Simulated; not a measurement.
Isolated molecules relaxed with PBE0-D4/def2-TZVP; ΔE leaves out vibrations. CCSD(T)/CBS adds triple-zeta CCSD(T) − MP2 to the extrapolated MP2 energy (def2 sets, frozen cores). DFT in def2-TZVPP. def2 core potentials past Kr. For In, Se outer-core shells are correlated without core-valence functions, which leaves a few kJ/mol of doubt a bond. Scalar relativity is left out up to krypton. One conformer a species, not always the lowest.

Reaction (formal exchange of groups at the Se–Si bond): `CO[Si](Cl)(Cl)[SeH]` + `[CH3][InH][Cl]` → `[CH3][In]([Cl])[SeH]` + `CO[SiH](Cl)Cl`

Problem. Is it downhill or uphill in electronic energy at CCSD(T)/CBS, and by how much? (Best estimate.)

Solution. The program gave: Downhill: ΔE = -15.1 kcal/mol.

Problem. What do these levels give: r2SCAN-D4, ωB97X-V, PBE, MP2/def2-TZVPP, CCSD/def2-TZVPP, SCS-MP2/def2-QZVPP? (Estimate.)

Solution. The calculation gave: r2SCAN-D4 -14.1, ωB97X-V -13.9, PBE -14.4, MP2/def2-TZVPP -15.1, CCSD/def2-TZVPP -15.4, SCS-MP2/def2-QZVPP -15.7 kcal/mol.

Largest T1 diagnostic among the species: 0.012.

The D4 term adds +2.2 kcal/mol with B3LYP and +1.1 kcal/mol with PBE0; it sums over pairs of atoms, weighted by their polarisabilities, and B3LYP, whose exchange is more repulsive, gets the larger term. In def2-TZVPP, CCSD(T) changes the Hartree–Fock value by +3.7 kcal/mol (the triples alone add +0.4 kcal/mol) and MP2 changes it by +3.6 kcal/mol.

B3LYP here is the variant with VWN-RPA as its local correlation; programs differ in this.

Wall times of runs on species here (7 to 10 atoms): PBE0-D4/def2-TZVPP single point (4 runs), 3.3 to 5.5 s each on 2 to 4 threads, plus one NVIDIA H100 GPU for one of the runs; PBE0-D4/def2-TZVP vibrational analysis (3 runs), 69 s to 2.4 min each on 4 threads. They ran on AMD EPYC 7R13 or Arm Neoverse V1 (where recorded). Some hosts and some GPUs were shared with other jobs. The program was a development build.
